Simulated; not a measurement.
**Ligand exchange: GeH2(CH3)2 + C3H8S → GeH2(CH3)(SH) + C4H10**

Species: GeH2(CH3)2, singlet; C3H8S (2-propanethiol) `CC(C)S`, singlet; GeH2(CH3)(SH), singlet; C4H10 (isobutane) `CC(C)C`, singlet. The partners trade CH3 for SH: Ge–CH3 and C–SH bonds give way to Ge–SH and C–CH3.

Shapes, held fixed at every level: PBE0-D4/def2-TZVP. Flexible molecules stand in one conformer, not always the lowest. Programs: an electronic-structure code. The zero-point and thermal change to 298 K, harmonic and unscaled (PBE0-D4/def2-TZVP), is +3.5 kJ/mol.

Question: Estimate ΔH(298 K) of this reaction.

Answer: The highest level, CCSD(T)/def2-TZVPP, gives ΔH(298 K) = -62.4 kJ/mol; the levels span -69.4 to -61.9. The column of differences is taken from that level and isn't an error. No measured value is set beside it here. Relativity is left out for Ge. Outer-core shells of Ge are correlated in most correlated rows, in sets that cover them unevenly.

```
               level                    kind  ΔH(298 K) (kJ/mol)  less CCSD(T)/def2-TZVPP
    SPW92/def2-TZVPP                     LDA               -61.9                     +0.5
   PBE-D4/def2-TZVPP                     GGA               -62.2                     +0.2
r2SCAN-D4/def2-TZVPP                meta-GGA               -65.2                     -2.8
 B3LYP-D4/def2-TZVPP           global hybrid               -64.3                     -1.9
  wB97X-V/def2-TZVPP  range-separated hybrid               -64.0                     -1.6
      MP2/def2-TZVPP     perturbation theory               -61.9                     +0.5
    CCSD(T)/def2-SVP   coupled cluster or CI               -69.4                     -7.0
  CCSD(T)/def2-TZVPP   coupled cluster or CI               -62.4                      0.0
```

Timing: 32 timed runs behind this (inputs of 9 to 14 atoms) needed 0.85 s to 4.2 min of wall time each (median 3.9 s), on 2 to 4 threads of AMD EPYC 7R13 or Intel Xeon 6975P-C (where recorded), plus one NVIDIA H100 GPU for 2 of the runs. Of these: PBE-D4/def2-TZVPP single point (4 runs), 1.5 to 3.9 s each on 2 to 4 threads; PBE0-D4/def2-TZVP vibrational analysis (4 runs), 83 s to 4.2 min each on 2 to 4 threads. This isn't a like-for-like benchmark. Some hosts and some GPUs were shared, so the times are rough. The program was a development build.
